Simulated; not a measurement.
Species: CH8ClNSi2, charge 0, multiplicity 1. 
Geometry from a B3LYP-D3(BJ)/def2-TZVP optimisation:
```
N
H 1 1.0121
Si 1 1.7175 2 113.86
Si 1 1.7354 2 115.04 3 167.18
H 3 1.4760 1 107.47 2 -24.70
H 4 1.4779 1 107.34 2 -178.44
H 4 1.4823 6 109.61 1 120.16
H 4 1.4825 6 109.26 7 117.87
C 3 1.8566 5 113.03 1 124.16
H 9 1.0905 3 111.19 5 176.61
H 9 1.0911 10 107.94 3 120.83
H 9 1.0919 10 108.47 11 117.56
Cl 3 2.0880 5 105.68 1 -119.20
```
Charge 0, spin multiplicity 1.

Atomisation energy built up term by term with the program (kcal/mol; UHF references for open shells; valence terms freeze the core; atomic spin-orbit terms are left out). CBS(X,Y): correlation extrapolated as X^-3; Hartree-Fock from the larger set.

```tsv
term	basis	kcal/mol
Hartree-Fock	cc-pV(Q+d)Z	800.87
CCSD correlation	CBS(cc-pV(T+d)Z,cc-pV(Q+d)Z)	255.77
(T)	CBS(cc-pV(T+d)Z,cc-pV(Q+d)Z)	14.00
core correlation	cc-pwCVTZ	1.86
scalar relativity (X2C)	cc-pVTZ-DK against cc-pVTZ	-2.15
sum: De		1070.4
```

(T) makes 1.3 % of the CCSD(T) atomisation energy; under 5 % is typical of single-reference molecules.
